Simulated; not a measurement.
Input:

Input:
```yaml
crystal:
  periodic: [false, false, false]
  atoms:
    - {symbol: Cu, position_ang: [-0.32601261, -0.14402152, -0.24774018]}
    - {symbol: O, position_ang: [1.05650955, 0.35830251, 0.78178674]}
    - {symbol: H, position_ang: [1.00228917, 1.31020413, 0.93017126]}
basis:
  gaussian:
    orbitals: def2-TZVPD
hamiltonian:
  xc: {name: PBE}
output: {forces: true}
```

Q: Which total energy does the run end on?

A: -1716.05027 Eh (PBE/def2-TZVPD). The basis has 97 functions.
